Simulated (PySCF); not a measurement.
Ligand exchange on a metal centre used in film growth or etching (W OH-CH3). All species are isolated molecules in the gas phase. One relaxed conformer stands for each flexible species; it need not be the lowest.

Quantity: redistribution energy (mixed species minus the weighted end members), in kcal/mol.

Level 1: B3LYP-D3(BJ)/def2-TZVP // BP86-D3(BJ)/def2-SVP (PySCF)
Level 2: PBE-D3(BJ)/def2-TZVP // BP86-D3(BJ)/def2-SVP (PySCF)
Level 3: B3LYP/6-31G* (LANL2DZ on W) // BP86-D3(BJ)/def2-SVP (PySCF)
Level 4: SVWN5/6-31G* (LANL2DZ on W) // BP86-D3(BJ)/def2-SVP (PySCF)

```tsv
species	level 1	level 2	level 3	level 4
2 of 6 OH replaced by CH3: [W(OH)4(CH3)2]	-2.50	-2.64	-3.85	-3.79
5 of 6 OH replaced by CH3: [W(OH)(CH3)5]	-3.74	-3.30	-4.04	-3.36
1 of 6 OH replaced by CH3: [W(OH)5(CH3)]	-1.45	-1.66	-2.28	-2.16
3 of 6 OH replaced by CH3: [W(OH)3(CH3)3]	-3.04	-3.18	-3.70	-3.53
```
